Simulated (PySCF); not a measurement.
**[Lu(mal)]2+ at several levels of theory**

Computed with PySCF 2.14.0 (density fitting, no spin-orbit coupling) at the geometry relaxed with PBE0:

```xyz
9
[Lu(mal)]2+ (singlet)
Lu    0.0000    0.0000   -0.4271
O     1.2885    0.0000    1.0597
O    -1.2885    0.0000    1.0597
C     1.2160    0.0000    2.3645
C    -1.2160    0.0000    2.3645
C     0.0000    0.0000    3.0424
H     2.1793    0.0000    2.8965
H    -2.1793    0.0000    2.8965
H     0.0000    0.0000    4.1355
```

```json
{"level": "PBE0", "basis": "Lu def2-SVP with ECP28, O def2-SVP, C def2-SVP, H def2-SVP", "state": "singlet", "HOMO (eV)": "-17.22", "gap (eV)": "4.51", "charge on Lu1 (e)": "1.88", "population of f-type functions on Lu1 (core shells left out)": "14.05", "dipole about the centre of mass (D)": "0.79", "largest force component (eV/Å)": "0.01"}
{"level": "r2SCAN", "basis": "the same", "state": "singlet", "HOMO (eV)": "-16.43", "gap (eV)": "3.19", "charge on Lu1 (e)": "1.86", "population of f-type functions on Lu1 (core shells left out)": "14.04", "dipole about the centre of mass (D)": "0.99", "largest force component (eV/Å)": "0.44"}
{"level": "PBE0", "basis": "Lu def2-TZVP with ECP28, O def2-TZVP, C def2-TZVP, H def2-TZVP", "state": "singlet", "HOMO (eV)": "-17.11", "gap (eV)": "4.48", "charge on Lu1 (e)": "1.88", "population of f-type functions on Lu1 (core shells left out)": "14.04", "dipole about the centre of mass (D)": "0.91", "largest force component (eV/Å)": "0.34"}
```

Charges are Mulliken's, which hang on the basis. The relaxation used the grid (50, 194), these runs (75, 302) or, all-electron (x2c bases, spin-free X2C Hamiltonian), (99, 590).

What does revPBE with Lu def2-SVP with ECP28, O def2-SVP, C def2-SVP, H def2-SVP give here?

state singlet, HOMO (eV) -16.23, gap (eV) 2.68, charge on Lu1 (e) 1.78, population of f-type functions on Lu1 (core shells left out) 14.04, dipole about the centre of mass (D) 1.28, largest force component (eV/Å) 0.69. Time: 26 s on 4 threads of Intel(R) Xeon(R) Processor @ 2.50GHz (Skylake/Cascade Lake), on a shared host, from an already converged density.

In the first row's basis the gap widens with exact exchange: 2.7 to 3.2 eV for revPBE, r2SCAN (none); 4.5 eV for PBE0 (a fixed share).
